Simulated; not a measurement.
A set of 12 reactions (hydrogenolysis), with CCSD(T)/CBS values in kJ/mol:

```json
{"reaction": "`CC(F)Br` + H₂ → `CCF` + HBr", "ΔE": "-64.0"}
{"reaction": "`B/C([SiH3])=C\\Cl` + H₂ → `[SiH3]/C=C/Cl` + BH₃", "ΔE": "7.7"}
{"reaction": "`CC[SiH2][AlH2]` + H₂ → `[AlH2][SiH3]` + `CC`", "ΔE": "-33.7"}
{"reaction": "`C=[C]([AlH2])SC` + H₂ → `C=[CH][AlH2]` + CH₃SH", "ΔE": "-41.9"}
{"reaction": "`C=C(O)OC=S` + H₂ → `C=S` + `C=C(O)O`", "ΔE": "-56.5"}
{"reaction": "`[GeH3][CH2]CBr` + H₂ → `CBr` + `[CH3][GeH3]`", "ΔE": "-56.4"}
{"reaction": "`O[SiH2][CH2][GaH2]` + H₂ → `C[SiH2]O` + `[GaH3]`", "ΔE": "15.8"}
{"reaction": "`CC(O)(F)S` + H₂ → `CC(O)F` + H₂S", "ΔE": "-63.7"}
{"reaction": "`CCOBCl` + H₂ → `BCl` + `CCO`", "ΔE": "130.6"}
{"reaction": "`CO[CH2][AlH2]` + H₂ → `[CH3][AlH2]` + CH₃OH", "ΔE": "-119.9"}
{"reaction": "`NC[NH][AlH2]` + H₂ → `C[NH][AlH2]` + NH₃", "ΔE": "-75.5"}
{"reaction": "`F[SiH](F)N[SiH](Cl)Cl` + H₂ → `Cl[SiH2]Cl` + `N[SiH](F)F`", "ΔE": "53.2"}
```

Isolated molecules relaxed with PBE0-D4/def2-TZVP; ΔE leaves out vibrations. CCSD(T)/CBS adds triple-zeta CCSD(T) − MP2 to the extrapolated MP2 energy (def2 sets, frozen cores). This one scheme is used for every species. Double bonds are as drawn, so ΔE can hold a change between cis and trans. DFT in def2-TZVPP. B3LYP here is the variant with VWN-RPA as its local correlation; programs differ in this. For Br, Ga, Ge outer-core shells are correlated without core-valence functions, which leaves a few kJ/mol of doubt a bond. Scalar relativity is left out up to krypton. One conformer a species, not always the lowest. Close contacts that the SMILES don't draw, and that count in the energies: Ga···O 2.24 Å in `O[SiH2][CH2][GaH2]`.

(1) Give the mean, mean absolute and largest difference (level minus CCSD(T)/CBS, kJ/mol) for: r2SCAN-D4, ωB97X-V, B2PLYP, PBE, B3LYP, MP2/def2-TZVPP, SCS-MP2/def2-TZVPP, CCSD/def2-TZVPP, CCSD(T)/def2-TZVPP, HF/def2-QZVPP, MP2/def2-QZVPP, HF/CBS(def2), MP2/CBS(def2), CCSD/CBS(def2). (Estimate.)

The largest T1 diagnostic in the set is 0.016, for `C=S` (customary mark 0.02).

CCSD(T)/CBS is a level of theory with its own doubt, and the functionals carry their triple-zeta basis error, so these figures describe this set and don't rank the functionals.

## Answers

(1) The program gave:
```
             level   mean  mean absolute  largest
         r2SCAN-D4    5.3            6.3     22.5
           ωB97X-V   -1.8            4.2    -10.9
            B2PLYP   -5.4            6.4    -15.0
               PBE   -0.4            7.0     18.6
             B3LYP  -10.9           11.7    -27.1
    MP2/def2-TZVPP    4.6            4.6      7.9
SCS-MP2/def2-TZVPP   -1.8            2.2     -4.4
   CCSD/def2-TZVPP   -7.9            7.9    -13.6
CCSD(T)/def2-TZVPP   -1.6            2.0     -4.0
     HF/def2-QZVPP  -27.6           27.6    -46.7
    MP2/def2-QZVPP    5.4            5.5      9.8
      HF/CBS(def2)  -27.6           27.6    -47.0
     MP2/CBS(def2)    6.1            6.3     11.5
    CCSD/CBS(def2)   -6.3            6.3     -9.7
```

Wall-clock times of runs on species here (2 to 13 atoms): PBE0-D4/def2-TZVPP single point (37 runs), 0.05 to 10 s each on 2 to 4 threads, plus one NVIDIA H100 GPU for one of the runs; r2SCAN-D4/def2-TZVPP single point (37 runs), 0.2 to 15 s each on 2 to 4 threads, plus one NVIDIA H100 GPU for one of the runs; CCSD(T)/def2-TZVPP single point (37 runs), 0.1 s to 8.6 min each on 2 to 4 threads, plus one NVIDIA H100 GPU for 4 of the runs; CCSD(T)/def2-QZVPP single point (15 runs), 0.15 s to 6.2 min each on 2 to 4 threads, plus one NVIDIA H100 GPU for 3 of the runs; MP2/def2-QZVPP single point (22 runs), 3.2 to 53 s each on 2 to 4 threads, plus one NVIDIA H100 GPU for 3 of the runs; PBE0-D4/def2-TZVP vibrational analysis (31 runs), 0.15 s to 3.9 min each on 2 to 4 threads, plus one NVIDIA H100 GPU for one of the runs. They ran on various AMD EPYC, Arm Neoverse and Intel Xeon processors (where recorded). Some hosts and some GPUs were shared, so the times are rough. The program was a development build.
